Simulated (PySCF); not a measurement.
## Excitation energy of At⁺ by level of theory

At⁺ [Xe] 4f14 5d10 6s2 6p4 (3P) → At⁺ [Xe] 4f14 5d10 6s1 6p5 (3P), as a difference of total energies. Computed with PySCF 2.14 in x2c-TZVPPall (11s7p6d3f, 83 functions), with the spin-free X2C one-electron Hamiltonian (Gaussian nucleus). Correlated levels: valence: [Xe] 4f14 5d10 frozen. The calculations carry no spin-orbit coupling.

```csv
method,excitation energy (cm⁻¹)
UHF,114900
MP2 (valence),107820
SCS-MP2 (valence),106760
CCSD (valence),97188
CCSD(T) (valence),93231
```

Spin-orbit coupling is strong in these open shells (close to jj coupling). The scalar numbers leave it out and a first-order estimate fails, so it can dominate the gap to the real levels.

The coupled-cluster amplitudes are large for the upper state (T1 above 0.03 or a double amplitude above 0.15), so a single reference is strained.
